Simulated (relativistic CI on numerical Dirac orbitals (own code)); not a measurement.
Judd-Ofelt analysis for Es3+

These numbers are calculated, not measured: Dirac-Coulomb-Breit CI, KLI orbitals optimised for each configuration, QED by a radiative potential, valence Slater integrals scaled by 0.75 (own radial code, finite nucleus).

Configuration 5f¹⁰ alone, in intermediate coupling. Take Ω₂ = 7.97, Ω₄ = 4.46, Ω₆ = 1.15 (10⁻²⁰ cm²) and refractive index n = 1.93 as given. A_ED = 64π⁴e²ν³ n(n² + 2)²/[27h(2J + 1)] Σ Ω_λ |U^λ|², in Gaussian units with ν in cm⁻¹, and A_MD is n³ times the free-ion magnetic-dipole rate; a dash marks a rate that is forbidden or under 2 % of the level's free-ion decay.

Emitting level ³F4 at 16933 cm⁻¹ (radiative decay alone: multiphonon quenching in a host is left out, and the level can lie too high or too low):

```
 To  ν (cm⁻¹)  U² squared  U⁴ squared  U⁶ squared  Free-ion A(M1) (s⁻¹)
⁵I8     16933      0.0000      0.5243      0.4279                     -
³G5      6734      0.6743      0.0051      0.4812               0.00767
⁵I7      6104      0.0000      0.0495      0.0003                     -
³D2      4682      0.1306      0.5561      0.1245                     -
⁵I6      3959      0.0686      0.0575      0.0394                     -
```

Task: Give the rates, branching ratios and the radiative lifetime.

Result: The rates are:

| To | λ (nm) | A_ED (s⁻¹) | A_MD (s⁻¹) | β (%) |
| --- | --- | --- | --- | --- |
| ⁵I8 | 591 | 7770 | 0 | 85.7 |
| ³G5 | 1485 | 1030 | 0.0551 | 11.3 |
| ⁵I7 | 1638 | 28.4 | 0 | 0.3 |
| ³D2 | 2136 | 212 | 0 | 2.3 |
| ⁵I6 | 2526 | 29.8 | 0 | 0.3 |

τ_rad = 1.10e-04 s. Computed level positions enter as ν³, so measured ones would change the rates. For the strongest line (591 nm) and an assumed effective width Δλ = 10 nm (300 cm⁻¹), the Füchtbauer-Ladenburg formula σ = λ⁴A/(8πcn²Δλ) gives a peak emission cross-section of 3.2 × 10⁻²⁰ cm². The line to ³G5 has a large U² element and is therefore hypersensitive to the surroundings through Ω₂.

Run time: the calculation behind this took 0.21 s (wall time) on one thread (processor not recorded).
